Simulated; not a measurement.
Results at the PBE0-D4/def2-TZVP geometry: size of the dipole moment (B3LYP/def2-TZVPP) 1.66 D; LUMO energy (PBE0/def2-TZVPP) -1.07 eV; LUMO energy (PBE/def2-TZVPP) -2.09 eV.

Problem. Which molecule gave them?
A. `O=C1[SiH2]SS1`
B. `B[Si@@H]1C[C@H]1F`
C. `F[SiH]1C=C[SiH2]1`
D. `B/C=[N]\[AlH][SiH3]`

Solution. C. The others give `B/C=[N]\[AlH][SiH3]`: 1.51, -1.52, -2.61; `O=C1[SiH2]SS1`: 2.24, -2.14, -3.06; `B[Si@@H]1C[C@H]1F`: 1.38, -2.55, -3.36.

B3LYP here is the variant with VWN-RPA as its local correlation; programs differ in this.

Wall time of a run on species here: PBE0-D4/def2-TZVP vibrational analysis, 2 min. It ran on 2 threads of Intel Xeon Platinum 8375C. Shared host; development build.
